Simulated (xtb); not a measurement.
Relaxation of Pb3S3 (start arrangement: pentagonal pyramid, atoms in the order Pb-S-Pb-S-Pb-S). Method: GFN2-xTB (xtb).

```bash
xtb start.xyz --gfn 2 --chrg 0 --uhf 0 --ohess vtight --cycles 600 --iterations 500
```

```xyz
6

Pb    -0.183138     1.440721    -1.611688
S     -2.053284     0.697336    -0.067264
Pb    -1.181574    -1.212615     1.356586
S      1.227343    -1.649672     0.692164
Pb     1.844397    -0.009832    -1.142313
S      0.346231     0.733923     0.772514
```

Output:

```
   -------------------------------------------------
          |                Calculation Setup                |
           -------------------------------------------------

          program call               : xtb start.xyz --gfn 2 --chrg 0 --uhf 0 --ohess vtight --cycles 600 --iterations 500
          coordinate file            : start.xyz


           -------------------------------------------------
          |                 G F N 2 - x T B                 |
           -------------------------------------------------

        Reference                      10.1021/acs.jctc.8b01176
      * Hamiltonian:
        H0-scaling (s, p, d)           1.850000    2.230000    2.230000
        zeta-weighting                 0.500000
      * Dispersion:
        s8                             2.700000
        a1                             0.520000
        a2                             5.000000
        s9                             5.000000
      * Repulsion:
        kExp                           1.500000    1.000000
        rExp                           1.000000
      * Coulomb:
        alpha                          2.000000
        third order                    shell-resolved
        anisotropic                    true
        a3                             3.000000
        a5                             4.000000
        cn-shift                       1.200000
        cn-exp                         4.000000
        max-rad                        5.000000


          ...................................................
          :                      SETUP                      :
          :.................................................:
          :  # basis functions                  42          :
          :  # atomic orbitals                  39          :
          :  # shells                           15          :
          :  # electrons                        30          :
          :  max. iterations                   500          :
          :  Hamiltonian                  GFN2-xTB          :
          :  restarted?                      false          :
          :  GBSA solvation                  false          :
          :  PC potential                    false          :
          :  electronic temp.          300.0000000     K    :
          :  accuracy                    1.0000000          :
          :  -> integral cutoff          0.2500000E+02      :
          :  -> integral neglect         0.1000000E-07      :
          :  -> SCF convergence          0.1000000E-05 Eh   :
          :  -> wf. convergence          0.1000000E-03 e    :
          :  Broyden damping             0.4000000          :
          :  net charge                          0          :
          :  unpaired electrons                  0          :
          ...................................................

 iter      E             dE          RMSdq      gap      omega  full diag
   1    -16.6150468 -0.166150E+02  0.128E+01    0.41       0.0  T
   2    -16.6337151 -0.186684E-01  0.215E+01    0.15       1.0  T
   3    -16.7076730 -0.739579E-01  0.199E+01    0.11       1.0  T
   4    -16.7013194  0.635358E-02  0.177E+01    0.11       1.0  T
   5    -16.7205900 -0.192705E-01  0.205E+01    0.25       1.0  T
   6    -16.7474691 -0.268791E-01  0.124E+01    0.14       1.0  T
   7    -16.7482372 -0.768114E-03  0.121E+01    0.14       1.0  T
   8    -16.7412932  0.694409E-02  0.875E+00    0.13       1.0  T
   9    -16.7610551 -0.197620E-01  0.321E+00    0.02       1.0  T
  10    -16.7632565 -0.220132E-02  0.628E-01    0.03       1.0  T
  11    -16.7637054 -0.448982E-03  0.440E-01    0.03       1.0  T
  12    -16.7638744 -0.168994E-03  0.136E-01    0.03       1.0  T
  13    -16.7638687  0.570589E-05  0.442E-01    0.03       1.0  T
  14    -16.7638865 -0.178075E-04  0.224E-01    0.03       1.0  T
  15    -16.7638931 -0.657922E-05  0.163E-02    0.03       2.5  T
  16    -16.7638930  0.117061E-06  0.342E-02    0.03       1.2  T
  17    -16.7638931 -0.133324E-06  0.124E-02    0.03       3.3  T
  18    -16.7638932 -0.203146E-07  0.381E-04    0.03     107.2  T
  19    -16.7638932  0.154433E-09  0.121E-03    0.03      33.7  T
  20    -16.7638932 -0.187431E-09  0.314E-05    0.03    1299.2  T

   *** convergence criteria satisfied after 20 iterations ***

         #    Occupation            Energy/Eh            Energy/eV
      -------------------------------------------------------------
         1        2.0000           -0.8913853             -24.2558
       ...           ...                  ...                  ...
         9        2.0000           -0.4259875             -11.5917
        10        2.0000           -0.4153141             -11.3013
        11        2.0000           -0.4022305             -10.9452
        12        2.0000           -0.3861124             -10.5067
        13        2.0000           -0.3715386             -10.1101
        14        2.0000           -0.3396821              -9.2432
[...]
        39                          0.2299307               6.2567
      -------------------------------------------------------------
                  HL-Gap            0.0790552 Eh            2.1512 eV
             Fermi-level           -0.3222566 Eh           -8.7690 eV

     #   Z          covCN         q      C6AA      α(0)
     1  82 Pb       2.008     0.541   427.580    43.059
     2  16 S        1.831    -0.517   164.390    21.580
     3  82 Pb       2.987     0.541   465.388    42.488
     4  16 S        1.831    -0.517   164.389    21.580
     5  82 Pb       2.008     0.541   427.579    43.059
     6  16 S        2.620    -0.589   168.036    21.817

 Mol. C6AA /au·bohr⁶  :      10246.922437
 Mol. C8AA /au·bohr⁸  :    1122272.522822
 Mol. α(0) /au        :        193.584206


Wiberg/Mayer (AO) data.
largest (>0.10) Wiberg bond orders for each atom

 ---------------------------------------------------------------------------
     #   Z sym  total        # sym  WBO       # sym  WBO       # sym  WBO
 ---------------------------------------------------------------------------
     1  82 Pb   2.181 --     2 S    1.325     6 S    0.692
     2  16 S    2.179 --     1 Pb   1.325     3 Pb   0.734
     3  82 Pb   2.170 --     2 S    0.734     4 S    0.734     6 S    0.572
     4  16 S    2.179 --     5 Pb   1.325     3 Pb   0.734
     5  82 Pb   2.181 --     4 S    1.325     6 S    0.692
     6  16 S    2.093 --     1 Pb   0.692     5 Pb   0.692     3 Pb   0.572
 ---------------------------------------------------------------------------

Topologies differ in total number of bonds
Writing topology from bond orders to xtbtopo.mol

molecular dipole:
                 x           y           z       tot (Debye)
 q only:        1.169       1.469      -0.512
   full:        1.539       1.966      -0.575       6.512
molecular quadrupole (traceless):
                xx          xy          yy          xz          yz          zz
 q only:        0.619      -5.901      -8.353      -7.967      -9.592       7.734
  q+dip:       -0.157      -7.242     -11.918     -11.472     -12.878      12.075
   full:       -0.244      -7.693     -12.122     -11.191     -12.489      12.367

           -------------------------------------------------
          |                Geometry Summary                 |
           -------------------------------------------------

      molecular mass/u    :      717.8450864
   center of mass at/Å    :        0.1567571       0.2016510      -0.0543721
  moments of inertia/u·Å² :        0.1535149E+04   0.2373945E+04   0.3598348E+04
rotational constants/cm⁻¹ :        0.1098110E-01   0.7101106E-02   0.4684825E-02
Molecule has the following symmetry elements: (sigma)
It seems to be the Cs point group

           -------------------------------------------------
          |               Frequency Printout                |
           -------------------------------------------------
 projected vibrational frequencies (cm⁻¹)
eigval :       -0.00    -0.00    -0.00    -0.00     0.00     0.00
eigval :       29.45    36.30    71.67    73.01   105.41   193.45
eigval :      210.56   239.12   261.72   263.76   330.07   335.89
 reduced masses (amu)
   1:190.38   2:178.59   3:181.51   4:187.52   5:178.95   6:183.65   7: 58.15   8:191.03
   9:190.59  10:122.96  11:120.12  12: 55.74  13: 55.54  14: 52.63  15: 51.39  16: 48.08
  17: 52.69  18: 54.02
 IR intensities (km·mol⁻¹)
   1:  0.59   2:  0.59   3:  0.11   4:  0.05   5:  0.38   6:  0.02   7:  8.61   8:  0.97
   9:  0.11  10:  4.43  11:  7.87  12:  8.82  13: 23.03  14:  7.63  15: 45.50  16:  8.00
  17:  5.14  18: 23.60
 Raman intensities (Ä⁴*amu⁻¹)
   1:  0.00   2:  0.00   3:  0.00   4:  0.00   5:  0.00   6:  0.00   7:  0.00   8:  0.00
   9:  0.00  10:  0.00  11:  0.00  12:  0.00  13:  0.00  14:  0.00  15:  0.00  16:  0.00
  17:  0.00  18:  0.00
 output can be read by thermo (or use thermo option).
 writing <g98.out> molden fake output.
 recommended (thermochemical) frequency scaling factor: 1.0
           -------------------------------------------------
          |             Thermodynamic Functions             |
           -------------------------------------------------

cs  symmetry found (for desy threshold:  0.10E+00) used in thermo

          ...................................................
          :                      SETUP                      :
          :.................................................:
          :  # frequencies                          12      :
          :  # imaginary freq.                       0      :
          :  linear?                             false      :
          :  only rotor calc.                    false      :
          :  symmetry                               cs      :
          :  rotational number                       1      :
          :  scaling factor                  1.0000000      :
          :  rotor cutoff                   50.0000000 cm⁻¹ :
          :  imag. cutoff                  -20.0000000 cm⁻¹ :
          :.................................................:

    mode    ω/cm⁻¹     T·S(HO)/kcal·mol⁻¹    T·S(FR)/kcal·mol⁻¹   T·S(vib)
   ------------------------------------------------------------------------
       1     29.45    -1.74895 ( 10.74%)    -1.21328 ( 89.26%)    -1.27083
       2     36.30    -1.62532 ( 21.74%)    -1.15134 ( 78.26%)    -1.25440
       3     71.67    -1.22448 ( 80.85%)    -0.94986 ( 19.15%)    -1.17189
       4     73.01    -1.21360 ( 81.97%)    -0.94436 ( 18.03%)    -1.16506
       5    105.41    -0.99933 ( 95.18%)    -0.83559 (  4.82%)    -0.99144
       6    193.45    -0.65430 ( 99.56%)    -0.65573 (  0.44%)    -0.65430
       7    210.56    -0.60788 ( 99.68%)    -0.63062 (  0.32%)    -0.60795
       8    239.12    -0.53947 ( 99.81%)    -0.59294 (  0.19%)    -0.53957
       9    261.72    -0.49202 ( 99.87%)    -0.56619 (  0.13%)    -0.49212
      10    263.76    -0.48800 ( 99.87%)    -0.56389 (  0.13%)    -0.48810
   ------------------------------------------------------------------------

   temp. (K)  partition function   enthalpy   heat capacity  entropy
                                   cal/mol     cal/K/mol   cal/K/mol   J/K/mol
 298.15  VIB  0.155E+05             4619.175     19.926     31.457
         ROT  0.875E+07              888.752      2.981     34.746
         INT  0.136E+12             5507.928     22.907     66.203
         TR   0.186E+29             1481.254      4.968     45.573
         TOT                        6989.1816    27.8748   111.7755   467.6685

       T/K    H(0)-H(T)+PV         H(T)/Eh          T*S/Eh         G(T)/Eh
   ------------------------------------------------------------------------
    298.15    0.111380E-01    0.160370E-01    0.531081E-01   -0.370712E-01
   ------------------------------------------------------------------------

         :::::::::::::::::::::::::::::::::::::::::::::::::::::
         ::                  THERMODYNAMIC                  ::
         :::::::::::::::::::::::::::::::::::::::::::::::::::::
         :: total free energy         -16.947507498248 Eh   ::
         ::.................................................::
         :: total energy              -16.910436334446 Eh   ::
         :: zero point energy           0.004898994587 Eh   ::
         :: G(RRHO) w/o ZPVE           -0.041970158389 Eh   ::
         :: G(RRHO) contrib.           -0.037071163802 Eh   ::
         :::::::::::::::::::::::::::::::::::::::::::::::::::::

optimized geometry written to: xtbopt.xyz


           -------------------------------------------------
          | TOTAL ENERGY              -16.910436334446 Eh   |
          | TOTAL ENTHALPY            -16.894399370052 Eh   |
          | TOTAL FREE ENERGY         -16.947507498248 Eh   |
          | GRADIENT NORM               0.000010896424 Eh/α |
          | HOMO-LUMO GAP               2.151200325533 eV   |
           -------------------------------------------------
```

Outcome: the atoms rearrange to a network that is three-dimensional, 7 bonds (2 Pb with 2 neighbours, 1 Pb with 3 neighbours, 2 S with 2 neighbours, 1 S with 3 neighbours); minimum. Spin–orbit coupling is left out, which matters for heavy atoms. The multiplicity was held at 1; other spin states were not compared, and one may lie lower. Another start of this set ends 0.92 kcal/mol lower at this level (planar, 6 bonds (3 Pb with 2 neighbours, 3 S with 2 neighbours); D3h). Bonds are judged by distance (1.2 times the sum of covalent radii, 1.32 for bridging hydrogen, 1.5 where pieces are held stiffly; atoms across a flat four-ring of two O, N, S or halogen bridges, and doubly bridged s-block atoms, are not joined).
